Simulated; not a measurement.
Ideal-gas functions of `B[Si](O)(O)F` at 298.15 K and 1 bar, from a frequency run at PBE0-D4/def2-TZVP.

Molar mass 93.93 g/mol, point group C1 (symmetry number 1), electronic degeneracy 1, moments of inertia 125.335, 138.006, 143.519 u Å². Harmonic wavenumbers (cm⁻¹, unscaled): 61, 169, 186, 242, 256, 322, 356, 365, 631, 647, 792, 814, 864, 900, 937, 986, 1178, 2596, 2683, 3911, 3926.

Use S(trans) = R[1.5 ln M + 2.5 ln T − 1.1517]; rotational temperatures θ = 24.2544 K / I; S(rot) = R[ln(√π/σ · √(T³/θAθBθC)) + 1.5]; for each mode x = 1.438777 ν̃/T, S = R[x/(eˣ − 1) − ln(1 − e⁻ˣ)] and H = RT x/(eˣ − 1); 1 cm⁻¹ = 0.0119627 kJ/mol; R = 8.31446 J/(mol·K).

Question: By hand: the entropy, in J/(mol·K).

Answer: Translation 165.5. Rotation: θ = 0.1935, 0.1757, 0.169 K, giving 109.7. Vibration, mode by mode: 18.51, 10.24, 9.49, 7.48, 7.07, 5.44, 4.77, 4.61, 1.67, 1.57, 0.90, 0.82, 0.67, 0.58, 0.50, 0.41, 0.19, 0.00, 0.00, 0.00, 0.00, in all 74.9. Electronic 0.0. Sum 350.1 J/(mol·K).

Question: By hand: H − E and G − E in kJ/mol, counted from the electronic energy.

Answer: Zero-point energy ½ × 22822 × 0.0119627 = 136.5; thermal vibration 12.4; translation, rotation and pV give 4 RT = 9.9. H − E = 158.8 kJ/mol, and G − E = 158.8 − 298.15 × 350.1/1000 = 54.4 kJ/mol.

Vibration gives 21 % of the entropy, 18.5 J/(mol·K) of it from the mode under 150 cm⁻¹: soft modes count most, and the harmonic formula is weakest for them. The sum counts one conformer and one mirror image; others add a mixing term.

Wall times of runs on this molecule (9 atoms): PBE0-D4/def2-TZVP vibrational analysis, 2.1 min; PBE0-D4/def2-TZVP relaxation, 2.7 min. They ran on 2 threads of Arm Neoverse V2. The hosts were shared with other jobs. The program was a development build.
